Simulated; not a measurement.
Problem. The table gives one normalised radial function P(r) = r R(r) of Pu65+ in [Ar] 3d10 4s1 (r in bohr). Method: scalar-relativistic Kohn-Sham, PBEsol, spin-polarised, spherical densities, finite nucleus; open shells are filled with parallel spins first (spin-orbit coupling, left out, can overturn this in heavy ions); Fermi nuclear charge, rms radius 5.8948 fm; computed with a radial shooting solver on a logarithmic mesh with Libxc functionals.

r         P
0.001535   0.0004
0.001731   0.0005
0.001936   0.0007
0.002183   0.0009
0.002442   0.0013
0.002753   0.0017
0.003104   0.0024
0.003472   0.0032
0.003914   0.0044
0.004413   0.0060
0.004936   0.0080
0.005566   0.0110
0.006275   0.0150
0.007019   0.0200
0.007914   0.0272
0.008923   0.0369
0.009981   0.0490
0.01125    0.0661
0.01269    0.0889
0.01419    0.1167
0.016      0.1554
0.01804    0.2057
0.02018    0.2657
0.02275    0.3470
0.02545    0.4416
0.02869    0.5665
0.03235    0.7187
0.03618    0.8876
0.0408     1.0980
0.046      1.3374
0.05145    1.5828
0.05801    1.8609
0.06541    2.1414
0.07316    2.3892
0.08249    2.6184
0.093      2.7861
0.104      2.8661
0.1173     2.8518
0.1322     2.7244
0.1479     2.5061
0.1668     2.1823
0.188      1.7956
0.2103     1.4133
0.2371     1.0207
0.2652     0.7009
0.2991     0.4296
0.3372     0.2380
0.3771     0.1237
0.4252     0.0542
0.4794     0.0205
0.5363     0.0072
0.6046     0.0019
0.6817     0.0004
0.7625     0.0001
0.8597     0.0000

Which n and l does it have? It may be an empty orbital.

Solution. n = 3, l = 2: the number of nodes gives n - l - 1 = 0, the rise at small r (about r^(l+1), flatter next to the nucleus through relativity) gives l, and the extent must fit the shell. The curve is that of 3d down; the table hardly tells the two spins apart. 3d down: eigenvalue -7725.1 eV, 0 radial nodes, <r> = 0.130 bohr, 90 % of the charge inside 0.200 bohr.

The calculation behind this took 0.14 s of wall time on one thread (processor not recorded).
